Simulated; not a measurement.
Question: Isoelectronic series with 56 electrons, each ion in its NIST ground configuration. Method: Dirac Kohn-Sham, PBE, spin-unpolarised, spherical densities, finite nucleus; open shells fill j = l - 1/2 first; Fermi nuclear charge, rms radius of each element as measured or else 0.836 A^(1/3) + 0.57 fm; computed with a radial shooting solver on a logarithmic mesh with Libxc functionals. Total energies (hartree) and mean radii <r> (bohr):

ion            configuration  E (hartree)   4d5/2   4d3/2   4p3/2
Ba                  [Xe] 6s2   -8138.9916  0.8047  0.7947  0.7241
Pr3+                [Xe] 4f2   -9240.7665  0.7271  0.7174  0.6663
Sm6+   [Kr] 4d10 4f4 5s2 5p4  -10425.1304  0.6660  0.6563  0.6184
Tb9+   [Kr] 4d10 4f6 5s2 5p2  -11695.6318  0.6153  0.6056  0.5774
Lu15+         [Kr] 4d10 4f10  -14501.3578  0.5339  0.5241  0.5092
W18+          [Kr] 4d10 4f10  -16042.0538  0.4951  0.4856  0.4772
Ir21+         [Kr] 4d10 4f10  -17676.8206  0.4615  0.4522  0.4484
Hg24+         [Kr] 4d10 4f10  -19408.6702  0.4320  0.4228  0.4227
Bi27+         [Kr] 4d10 4f10  -21241.0598  0.4061  0.3969  0.3995
Rn30+         [Kr] 4d10 4f10  -23177.5909  0.3830  0.3739  0.3786

Estimate the row of Er12+ ([Kr] 4d10 4f8 5s2).

Answer: E (hartree) -13054.0582; 4d5/2 0.5717; 4d3/2 0.5620; 4p3/2 0.5413.

Time and hardware: 11 timed runs behind this took 0.13 to 0.15 s of wall time each (median 0.13 s), on one thread (processor not recorded).
